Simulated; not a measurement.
`[F][In]([Cl])[O][SiH3]` + H₂ → `[F][InH][Cl]` + silanol at 400 K and 1 bar (hydrogenolysis of the In–O bond).

Program: an electronic-structure code. Geometries: PBE0-D4/def2-TZVP. ΔE: electronic, gas phase. CBS: MP2 limit from def2 TZ/QZ plus the TZ coupled-cluster correction, frozen cores. This one scheme is used for every species. Elements past krypton have def2 core potentials. For In outer-core shells are correlated without core-valence functions, which leaves a few kJ/mol of doubt a bond. Each species was taken in one conformer, which may not be the lowest.

```json
{"species": "`[F][In]([Cl])[O][SiH3]`", "CCSD(T)/CBS energy (Eh)": "-1115.57293", "H − E (kJ/mol)": "120.5", "S (J/(mol·K))": "446.3"}
{"species": "H₂", "CCSD(T)/CBS energy (Eh)": "-1.17544", "H − E (kJ/mol)": "38.0", "S (J/(mol·K))": "139.0"}
{"species": "`[F][InH][Cl]`", "CCSD(T)/CBS energy (Eh)": "-750.05448", "H − E (kJ/mol)": "44.4", "S (J/(mol·K))": "327.9"}
{"species": "`O[SiH3]`", "CCSD(T)/CBS energy (Eh)": "-366.69042", "H − E (kJ/mol)": "120.0", "S (J/(mol·K))": "276.4"}
```

H − E and S are ideal-gas, rigid-rotor, harmonic terms from PBE0-D4/def2-TZVP, for one conformer and one mirror image of each species. The MP2-based limit puts H₂ 0.8 mEh under its directly extrapolated value; such offsets cancel only in part. 1 Eh = 2625.50 kJ/mol, R = 8.31446 J/(mol·K).

Problem. By hand: ΔE, ΔH, ΔS and ΔG.

Solution. ΔE = (-750.05448) + (-366.69042) − (-1115.57293) − (-1.17544) = 0.00347 Eh = 9.1 kJ/mol. Δ(H − E) = 44.4 + 120.0 − 120.5 − 38.0 = 5.9, so ΔH = 15.0 kJ/mol. ΔS = 327.9 + 276.4 − 446.3 − 139.0 = 19.0 J/(mol·K). ΔG = 15.0 − 400 × (19.0)/1000 = 7.4 kJ/mol.

Problem. By hand: the equilibrium constant, and the temperature at which ΔG would vanish if ΔH and ΔS stayed fixed.

Solution. log₁₀ K = −ΔG/(RT ln 10) = -1.0. ΔG = 0 at ΔH/ΔS = 789 K, though so small a ΔS makes that figure unsure.

TΔS isn't small against ΔH here. A doubt of 5 kJ/mol in ΔE shifts log₁₀ K by 0.7 here. Other conformers and mirror images would add mixing entropy, several J/(mol·K) or more a flexible species. Modes under 60 cm⁻¹, often nearly free rotors, make the harmonic entropy too high. These are equilibria of isolated gas molecules and say nothing of rates. Largest T1 diagnostic: 0.015 (customary marks: 0.02 for closed shells, 0.045 for open ones).

Wall times of runs on species here (2 to 8 atoms): PBE0-D4/def2-TZVP relaxation (4 runs), 0.15 to 54 s each; PBE0-D4/def2-TZVP vibrational analysis (4 runs), 0.15 s to 2.3 min each. They ran on 2 to 4 threads (processor not recorded). The program was a development build.
